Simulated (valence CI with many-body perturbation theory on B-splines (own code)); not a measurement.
**Es59+ in brief**

Calculated by configuration interaction combined with many-body perturbation theory (CI+MBPT): four valence electrons over a frozen Dirac-Fock core [Kr], radial functions for each j: 7 s, 7 p, 8 d, 6 f, 4 g, 1 h, with the one-electron correlation potential Σ1 (screened to all orders), the two-electron term Σ2, the three-electron term Σ3, Breit, model QED; selected single and double excitations, second order for the rest, scaled by the run's own slope (own B-spline code, finite nucleus).

The last digits are not significant, and no measured levels were compared; by estimate large intervals hold to a few tenths of a per cent, small ones and those within an open d or f shell to about a per cent. The list stops below the first excitations out of the core. Only levels of the ground parity were solved; by the run's estimate the other parity begins above the list, which can be wrong where configurations are misplaced.

Levels are named by their leading jj configuration (3d3/2^4 stands for four electrons in 3d with j = 3/2), which in mixed levels can hold well under half, so a name can repeat and another be missing.

Rates and lifetimes use the calculated energies. Strong lines usually hold to 10 to 20 %, long lifetimes can be off by a factor of two.

**Question.** What is the ground level?

**Answer.** (4d3/2^4) J=0, composition 61 % 4d⁴ ³P + 22 % 4d⁴ ⁵D + 16 % 4d⁴ ¹S.

**Question.** How well does LS coupling describe the low levels?

**Answer.** Among the lowest 19 levels the leading LS term, summed over configurations, holds 50 % on average. For single configurations the figures are 50 % in LS and 99 % in jj coupling. Terms mix most in the J = 2 level at 718100 cm⁻¹, where the leading one holds 23 %.

**Question.** What is the ionisation energy?

**Answer.** 3867.4 eV; NIST lists 3866 ± 7 eV (theoretical).

Timing: the run behind this took 48 s on one thread of Arm Neoverse V1. The host was shared, so the time is rough.
